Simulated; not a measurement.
Correlation energies from several functionals, in hartree. Species: Si2+ [Ne] 3s2; Mo [Kr] 4d5 5s1; Rg [Rn] 5f14 6d10 7s1; H 1s1. All-electron calculation, non-relativistic Kohn-Sham, LDA (Slater exchange, Perdew-Wang correlation), spin-polarised, spherical densities, point nucleus. Program: a radial shooting solver on a logarithmic mesh with Libxc functionals. Every spin shell is full or empty, so the densities are truly spherical. Functionals are evaluated on that one density, not self-consistently.

[
 {"functional": "PW92", "Si2+": "-0.96731", "Mo": "-3.8147", "Rg": "-12.087", "H": "-0.021698"},
 {"functional": "PZ", "Si2+": "-0.96508", "Mo": "-3.8074", "Rg": "-12.103", "H": "-0.021838"},
 {"functional": "Chachiyo", "Si2+": "-0.94999", "Mo": "-3.7587", "Rg": "-11.967", "H": "-0.021735"},
 {"functional": "PBE", "Si2+": "-0.43236", "Mo": "-2.0798", "Rg": "-7.3482", "H": "-0.0057148"},
 {"functional": "PW91", "Si2+": "-0.47919", "Mo": "-2.2538", "Rg": "-7.8476", "H": "-0.0063152"},
 {"functional": "AM05", "Si2+": "-0.87089", "Mo": "-3.5420", "Rg": "-11.469", "H": "-0.018959"},
 {"functional": "TPSS", "Si2+": "-0.43710", "Mo": "-2.0763", "Rg": "-7.3415", "H": "0"},
 {"functional": "revTPSS", "Si2+": "-0.44941", "Mo": "-2.1039", "Rg": "-7.3920", "H": "0"},
 {"functional": "SCAN", "Si2+": "-0.43794", "Mo": "-2.0871", "Rg": "-7.4040", "H": "0"},
 {"functional": "r2SCAN", "Si2+": "-0.44173", "Mo": "-2.1045", "Rg": "-7.4024", "H": "0"},
 {"functional": "B95", "Si2+": "-0.51690", "Mo": "-2.5035", "Rg": "-9.1893", "H": "0"},
 {"functional": "Tao-Mo", "Si2+": "-0.39274", "Mo": "-1.9967", "Rg": "-7.2203", "H": "0"}
]

Run times: 4 timed runs behind this needed 0.07 to 0.4 s of wall time each, on one thread (processor not recorded).
